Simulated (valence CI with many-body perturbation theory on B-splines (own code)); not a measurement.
# E1 line list for Es68+

Calculated by valence CI with perturbative core correlation (CI+MBPT): three valence electrons over a frozen Dirac-Fock core [Ar] 3d10, radial functions for each j: 11 s, 11 p, 10 d, 8 f, 5 g, 2 h, with the one-electron correlation potential Σ1 (screened to all orders), the two-electron term Σ2, the three-electron term Σ3, Breit, model QED; selected single and double excitations, second order for the rest, scaled by the run's own slope (own B-spline code, finite nucleus).

The last digits are not significant, and no measured levels were compared; by estimate large intervals hold to a few tenths of a per cent, small ones and those within an open d or f shell to about a per cent.

Lines 51 to 100 of 576 in falling wavelength, among levels below 16890 × 10³ cm⁻¹, chosen from the strongest by gf and those to the six lowest levels. Wavelengths and rates use the calculated energies. Electric multipoles are in the length gauge, E1 and E2 with the static RPA response of the core. Weak lines are less certain than strong ones. Lines between different terms over intervals too small for the method are left out, as are lines whose strength nearly cancels. Where a level lies close to another of its J and parity, the split of strength between their lines is uncertain. The highest levels of a list are the least certain.

Levels are named by their leading jj configuration (3d3/2^4 stands for four electrons in 3d with j = 3/2), which in mixed levels can hold well under half, so a name can repeat and another be missing. Letters in brackets count levels of one name in rising energy.

```
λ vac (nm)                          Upper                          Lower   A (s⁻¹)  log gf  Branch %
     6.688  (4p1/2 4p3/2 4d5/2) J=5/2 [b]     (4s 4p3/2 4d5/2) J=7/2 [a]  5.07e+10   -0.69       0.7
     6.677          (4p1/2 4p3/2^2) J=3/2             (4s 4p3/2^2) J=5/2  1.01e+11   -0.57       0.8
     6.674     (4p1/2 4p3/2 4f7/2) J=11/2        (4s 4p3/2 4f7/2) J=11/2  5.89e+10   -0.33       1.4
     6.665          (4p1/2^2 4p3/2) J=3/2         (4s 4p1/2 4p3/2) J=5/2  1.36e+11   -0.44       3.7
     6.612          (4p1/2 4p3/2^2) J=5/2             (4s 4p3/2^2) J=5/2  6.37e+10   -0.60       0.8
     6.542      (4p1/2 4p3/2 4d5/2) J=9/2         (4s 4p3/2 4d5/2) J=9/2  6.09e+10   -0.41       1.5
     6.530  (4p1/2 4p3/2 4d3/2) J=5/2 [b]         (4s 4p3/2 4d3/2) J=7/2  1.04e+11   -0.40       0.7
     6.214          (4p1/2^2 4p3/2) J=3/2     (4s 4p1/2 4p3/2) J=3/2 [a]  3.55e+10   -1.09       1.0
     5.847     (4s 4p1/2 4d3/2) J=3/2 [a]     (4s 4p1/2 4p3/2) J=3/2 [b]  4.19e+10   -1.07      10.6
     5.511         (4s 4p1/2 4d3/2) J=5/2     (4s 4p1/2 4p3/2) J=3/2 [b]  1.09e+10   -1.53      11.0
     5.406     (4s 4p1/2 4d3/2) J=3/2 [a]         (4s 4p1/2 4p3/2) J=5/2  1.42e+10   -1.60       3.6
     5.195      (4p1/2 4d3/2 4d5/2) J=9/2      (4p1/2 4p3/2 4d5/2) J=9/2  8.63e+10   -0.46       7.7
     5.118         (4s 4p1/2 4d3/2) J=5/2         (4s 4p1/2 4p3/2) J=5/2  5.40e+10   -0.90      54.5
     5.106     (4s 4p1/2 4d3/2) J=3/2 [a]     (4s 4p1/2 4p3/2) J=3/2 [a]  1.44e+10   -1.65       3.6
     5.068         (4s 4p1/2 4d3/2) J=1/2     (4s 4p1/2 4p3/2) J=3/2 [b]  4.92e+09   -2.42       0.0
     4.988     (4s 4p1/2 4d3/2) J=3/2 [b]     (4s 4p1/2 4p3/2) J=3/2 [b]  1.19e+10   -1.75       0.1
     4.848         (4s 4p1/2 4d3/2) J=5/2     (4s 4p1/2 4p3/2) J=3/2 [a]  1.51e+09   -2.50       1.5
     4.846             (4s^2 4d3/2) J=3/2             (4s^2 4p3/2) J=3/2  2.88e+10   -1.39       0.2
     4.663     (4s 4p1/2 4d3/2) J=3/2 [b]         (4s 4p1/2 4p3/2) J=5/2  9.16e+08   -2.92       0.0
     4.600     (4s 4d5/2 4f7/2) J=7/2 [a]             (4s 4d5/2^2) J=7/2  9.08e+10   -0.64       5.5
     4.501         (4s 4p1/2 4d3/2) J=1/2     (4s 4p1/2 4p3/2) J=3/2 [a]  1.60e+10   -2.01       0.1
     4.501     (4s 4p3/2 4f7/2) J=7/2 [b]     (4s 4p3/2 4d5/2) J=5/2 [b]  1.58e+11   -0.42       1.9
     4.466         (4s 4d5/2 4f7/2) J=9/2             (4s 4d5/2^2) J=9/2  1.24e+11   -0.43       7.3
     4.463  (4p1/2 4p3/2 4f7/2) J=7/2 [b]  (4p1/2 4p3/2 4d5/2) J=5/2 [b]  1.15e+11   -0.56       1.6
     4.453  (4p1/2 4p3/2 4f7/2) J=9/2 [b]  (4p1/2 4p3/2 4d5/2) J=7/2 [b]  1.41e+11   -0.38       3.5
     4.446         (4s 4p3/2 4f7/2) J=3/2         (4s 4p3/2 4d5/2) J=1/2  2.73e+11   -0.49      22.1
     4.438     (4s 4p1/2 4d3/2) J=3/2 [b]     (4s 4p1/2 4p3/2) J=3/2 [a]  3.29e+10   -1.41       0.2
     4.436         (4s 4d5/2 4f7/2) J=3/2             (4s 4d5/2^2) J=3/2  2.46e+11   -0.54      12.9
     4.405      (4p1/2 4p3/2 4f7/2) J=3/2      (4p1/2 4p3/2 4d5/2) J=1/2  2.21e+11   -0.59       4.9
     4.385     (4s 4d3/2 4f7/2) J=7/2 [b]     (4s 4d3/2 4d5/2) J=5/2 [b]  2.28e+11   -0.28       2.1
     4.384  (4p1/2 4p3/2 4f7/2) J=5/2 [b]  (4p1/2 4p3/2 4d5/2) J=3/2 [b]  2.13e+11   -0.43       3.5
     4.378     (4s 4p3/2 4f7/2) J=9/2 [a]     (4s 4p3/2 4d5/2) J=7/2 [a]  1.25e+11   -0.44       7.3
     4.364         (4s 4d5/2 4f7/2) J=5/2             (4s 4d5/2^2) J=5/2  3.20e+11   -0.26      17.5
     4.362     (4s 4d3/2 4f7/2) J=5/2 [b]     (4s 4d3/2 4d5/2) J=3/2 [b]  1.88e+11   -0.49       1.7
     4.362         (4s 4d3/2 4f7/2) J=3/2         (4s 4d3/2 4d5/2) J=1/2  3.33e+11   -0.42       2.9
     4.343         (4s 4p1/2 4f7/2) J=5/2         (4s 4p1/2 4d5/2) J=3/2  5.06e+11   -0.07      75.1
     4.343     (4s 4p1/2 4f7/2) J=7/2 [b]     (4s 4p1/2 4d5/2) J=5/2 [b]  4.03e+11   -0.04      76.9
     4.337     (4s 4p3/2 4f7/2) J=5/2 [b]     (4s 4p3/2 4d5/2) J=3/2 [b]  2.79e+11   -0.33       3.1
     4.315     (4s 4p3/2 4f7/2) J=7/2 [a]     (4s 4p3/2 4d5/2) J=5/2 [a]  2.56e+11   -0.24      13.6
     4.312     (4s 4p3/2 4f7/2) J=5/2 [a]     (4s 4p3/2 4d5/2) J=3/2 [a]  3.35e+11   -0.25      15.5
     4.301    (4s 4d5/2 4f7/2) J=11/2 [a]             (4s 4d5/2^2) J=9/2  9.58e+10   -0.50       7.5
     4.291     (4s 4d3/2 4f7/2) J=5/2 [b]     (4s 4d3/2 4d5/2) J=5/2 [b]  1.33e+11   -0.66       1.2
     4.290             (4s^2 4f7/2) J=7/2             (4s^2 4d5/2) J=5/2  5.19e+11    0.06      99.9
     4.281          (4p1/2^2 4f7/2) J=7/2          (4p1/2^2 4d5/2) J=5/2  3.39e+11   -0.13      42.0
     4.275     (4s 4p1/2 4f7/2) J=7/2 [a]     (4s 4p1/2 4d5/2) J=5/2 [a]  4.65e+11    0.01      96.6
     4.272     (4s 4d3/2 4f7/2) J=7/2 [b]     (4s 4d3/2 4d5/2) J=7/2 [b]  1.12e+11   -0.61       1.0
     4.265         (4s 4p1/2 4f7/2) J=9/2         (4s 4p1/2 4d5/2) J=7/2  3.83e+11    0.02      86.7
     4.261  (4p1/2 4p3/2 4f7/2) J=7/2 [a]  (4p1/2 4p3/2 4d5/2) J=5/2 [a]  2.75e+11   -0.22       5.9
     4.258     (4s 4d3/2 4f7/2) J=5/2 [a]     (4s 4d3/2 4d5/2) J=3/2 [a]  3.63e+11   -0.23       4.0
     4.254     (4s 4d5/2 4f7/2) J=7/2 [b]             (4s 4d5/2^2) J=5/2  6.37e+11    0.14      31.2
```

Run time: the calculation behind this took 75 s (wall time) on one thread of Arm Neoverse V2. The host was shared with other jobs.
